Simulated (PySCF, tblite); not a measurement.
Compound: C5H12NOP.
Numbering: `[CH2:1]=[CH:2][P@@:3]([CH3:4])(=[O:5])[N:6]([CH3:7])[CH3:8]` (hydrogens: H9, H10 on C1; H11 on C2; H12, H13, H14 on C4; H15, H16, H17 on C7; H18, H19, H20 on C8)

Computed geometry: GFN2-xTB, gas phase.

Q: List the bond lengths, angles and torsions at this level.

A: 
```json
{"bond": "C1=C2", "length (pm)": "132.1"}
{"bond": "C2–P3", "length (pm)": "182.7"}
{"bond": "P3–C4", "length (pm)": "183.3"}
{"bond": "P3=O5", "length (pm)": "146.3"}
{"bond": "P3–N6", "length (pm)": "168.9"}
{"bond": "N6–C7, N6–C8", "length (pm)": "144.5"}
{"bond": "C1–H9", "length (pm)": "107.9"}
{"bond": "C1–H10", "length (pm)": "107.9"}
{"bond": "C2–H11", "length (pm)": "108.1"}
{"bond": "C4–H12, C4–H13, C4–H14", "length (pm)": "108.7"}
{"bond": "C7–H15, C8–H19", "length (pm)": "109.7"}
{"bond": "C7–H16 and 3 like bonds", "length (pm)": "109.0"}
```

Bonds in one row agree within 1 pm and their mean is given. A selection of angles:
```json
{"angle": "C2–C1–H9", "degrees": "119.4"}
{"angle": "C2–C1–H10", "degrees": "123.2"}
{"angle": "H9–C1–H10", "degrees": "117.3"}
{"angle": "C1–C2–P3", "degrees": "118.9"}
{"angle": "C1–C2–H11", "degrees": "122.4"}
{"angle": "P3–C2–H11", "degrees": "118.7"}
{"angle": "C2–P3–C4", "degrees": "105.2"}
{"angle": "C2–P3–O5", "degrees": "113.7"}
{"angle": "C2–P3–N6", "degrees": "108.1"}
{"angle": "C4–P3–O5", "degrees": "113.3"}
{"angle": "C4–P3–N6", "degrees": "103.8"}
{"angle": "O5–P3–N6", "degrees": "112.0"}
{"angle": "P3–C4–H12", "degrees": "107.4"}
{"angle": "P3–C4–H14", "degrees": "114.1"}
{"angle": "H12–C4–H13", "degrees": "109.0"}
{"angle": "P3–N6–C7", "degrees": "117.2"}
{"angle": "P3–N6–C8", "degrees": "120.5"}
{"angle": "C7–N6–C8", "degrees": "113.9"}
{"angle": "N6–C7–H15", "degrees": "112.3"}
{"angle": "N6–C7–H16", "degrees": "109.4"}
{"angle": "N6–C7–H17", "degrees": "108.3"}
{"angle": "H15–C7–H16", "degrees": "108.6"}
{"angle": "H19–C8–H20", "degrees": "108.1"}
```

Dihedral angles: C1–C2–P3–C4 -133° (anticlinal); C2–P3–N6–C7 -98° (anticlinal).

Of the pairs four or more bonds apart, O5···H17 is among the closest relative to their van der Waals radii: 2.38 Å, 87 % of the sum of Bondi's values. P3 (phosphoryl phosphorus) is distorted tetrahedral (angles from 103.8° to 113.7°). N6 (nitrogen bonded to 2 C and P) has angles 120.5°, 117.2° and 113.9°, sum 351.5°, 0.26 Å off the plane of its three neighbours.

Point group: C1 (no symmetry element, even within 0.4 Å). Its GFN2-xTB frequencies are all real (lowest 50 cm⁻¹). One conformer, not necessarily the lowest. 3 starts were optimised and ended at 0.00, 0.58 and 2.54 kcal/mol (GFN2-xTB); the lowest of these is shown.

One of the runs behind this, the PBE0/pcSseg-1 NMR shielding run (20 atoms in its input), took 97 s of wall time on one thread (processor not recorded).
